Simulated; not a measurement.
Reactions of C3H7NSi (`C=C[SiH]1CN1`).

Program: an electronic-structure code. Geometries: PBE0-D4/def2-TZVP. ΔE: electronic, gas phase. CCSD(T)/CBS is the MP2 limit (def2-TZVPP, def2-QZVPP) plus CCSD(T) − MP2 in def2-TZVPP, frozen cores. This one scheme is used for every species. Double bonds are as drawn, so ΔE can hold a change between cis and trans. DFT in def2-TZVPP. B3LYP here is the variant with VWN-RPA as its local correlation; programs differ in this. For Ge, Se outer-core shells are correlated without core-valence functions, which leaves a few kJ/mol of doubt a bond. Scalar relativity is left out up to krypton. Each species was taken in one conformer, which may not be the lowest.

```tsv
reaction	B3LYP-D4 (eV)	ωB97X-V (eV)	HF/CBS(def2) (eV)	CCSD(T)/CBS(def2) (eV)
`C=C[SiH]1CN1` + `C=C[Se]CO` → `O[SiH]1CN1` + `C=CC[Se]C=C`	-1.65	-1.65	-1.74	-1.72
`C=C[SiH]1CN1` + NH₃ → `N[SiH]1CN1` + `C=C`	-0.61	-0.63	-0.80	-0.61
`C=C[SiH]1CN1` + H–F → `F[SiH]1CN1` + `C=C`	-1.41	-1.43	-1.70	-1.36
`C=C[SiH]1CN1` + CH₃SH → `C1N[SiH2]1` + `C=CCS`	0.36	0.34	0.34	0.35
`C=C[SiH]1CN1` + `[OH][GeH2][GeH3]` → `[GeH3][SiH]1CN1` + `C=[CH][GeH2][OH]`	0.23	0.18	0.23	0.16
`C=C[SiH]1CN1` + `B[NH][GeH3]` → `B[N]([GeH3])C=C` + `C1N[SiH2]1`	0.40	0.41	0.50	0.41
`C=C[SiH]1CN1` + `BN` → `BN[SiH]1CN1` + `C=C`	-0.51	-0.53	-0.69	-0.55
`C=C[SiH]1CN1` + `O/C=C\Cl` → `Cl[SiH]1CN1` + `C=C/C=C\O`	-1.47	-1.43	-1.57	-1.45
`C=C[SiH]1CN1` → `CC[SiH2]C#N`	-1.47	-1.49	-1.87	-1.52
`C=C[SiH]1CN1` → `C[SiH](C)C#N`	-2.08	-2.09	-2.44	-2.13
```

Largest T1 diagnostic: 0.013, for `B[N]([GeH3])C=C`.

Wall times of runs on species here (2 to 14 atoms): PBE0-D4/def2-TZVPP single point (24 runs), 0.15 to 9.5 s each on 2 to 4 threads, plus one NVIDIA H100 GPU for 2 of the runs; PBE0-D4/def2-TZVP vibrational analysis (17 runs), 1.2 s to 8.1 min each on 2 to 4 threads. They ran on various AMD EPYC, Arm Neoverse and Intel Xeon processors (where recorded). Some hosts and some GPUs were shared, and the program was a development build.
